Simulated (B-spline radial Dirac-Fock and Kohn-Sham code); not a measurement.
## Two-hole binding energies of Lr⁺

System: Lr⁺, [Rn] 5f14 7s2.

Input file task.json (cfg lists n, l and occupation; rrms is the nuclear radius in fm):

```json
{"items": [{
  "Z": 103,
  "q": 1,
  "cfg": [[1, 0, 2], [2, 0, 2], [2, 1, 6], [3, 0, 2], [3, 1, 6], [3, 2, 10], [4, 0, 2], [4, 1, 6], [4, 2, 10], [4, 3, 14], [5, 0, 2], [5, 1, 6], [5, 2, 10], [5, 3, 14], [6, 0, 2], [6, 1, 6], [7, 0, 2]],
  "A": 266,
  "rrms": 5.9465,
  "do": ["binding", "quiet", "double"]
}]}
```

Command: `python xray_run.py task.json out`

These are calculated numbers from a radial B-spline solver; the model is ΔSCF Dirac-Fock with Breit, self-energy and vacuum polarisation, finite nucleus, configuration average. U is the two-hole binding energy less the two single-hole energies, the effective repulsion of the holes after relaxation. Each two-hole energy is an average over J within one jj subconfiguration.

```tsv
holes	E(a) (eV)	E(b) (eV)	E(ab) (eV)	U (eV)
1s⁻¹ 3d5/2⁻¹	152970.7	4893.1	158015.4	151.6
2s⁻¹ 2p1/2⁻¹	30105.7	29116.4	59609.8	387.6
2p1/2⁻²	29116.4	29116.4	58774.9	542.0
2s⁻¹ 3p1/2⁻¹	30105.7	7495.2	37771.9	171.0
2p1/2⁻¹ 3p3/2⁻¹	29116.4	5883.9	35149.6	149.3
2p3/2⁻¹ 3p1/2⁻¹	22371.5	7495.2	30034.6	167.9
2p3/2⁻¹ 3d5/2⁻¹	22371.5	4893.1	?	?
3p1/2⁻¹ 3p3/2⁻¹	7495.2	5883.9	13481.2	102.1
3p3/2⁻²	5883.9	5883.9	11863.6	95.8
3d3/2⁻²	5192.0	5192.0	10501.7	117.8
3d3/2⁻¹ 3d5/2⁻¹	5192.0	4893.1	10200.7	115.7
4f5/2⁻²	693.7	693.7	1429.7	42.3
4f5/2⁻¹ 4f7/2⁻¹	693.7	672.3	1409.4	43.4
5p1/2⁻¹ 5p3/2⁻¹	442.9	326.6	790.8	21.3
```

Q: Give the missing two-hole energy and U.

A: E(ab) = 27410.5 eV and U = 145.9 eV.
